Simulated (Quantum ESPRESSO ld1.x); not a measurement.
Question: The mean radii <r> (bohr) of the occupied orbitals of an atom or ion are listed with their occupations. Method: scalar-relativistic Kohn-Sham, revPBE, spin-unpolarised, spherical densities, point nucleus; computed with ld1.x of Quantum ESPRESSO 7.5.

orbital  occ.      <r>
1s          2  0.01236
2s          2  0.05189
2p          6  0.04936
3s          2   0.1341
3p          6   0.1400
3d         10   0.1278
4s          2   0.2885
4p          6   0.3139
4d         10   0.3245
4f         14   0.3153
5s          2   0.5870
5p          6   0.6626
5d         10   0.7579
6s          2    1.189
6p          2    1.378
5f          6   0.9609

Name the element and its charge.

Answer: Z = 98, californium, charge +10: Cf10+ in [Hg] 5f6 6p2. The 1s radius gives Z: for a bare nucleus <r> = (2 gamma + 1)/(2Z) with gamma = sqrt(1 - (Z/c)^2), 0.01223 bohr for Z = 98, and screening makes it slightly larger (0.01236 here). The occupations add up to 88, and the charge is Z minus that.

The calculation behind this took 0.88 s of wall time on one thread of Intel Xeon at 2.6 GHz. The host was shared, so the time is rough.
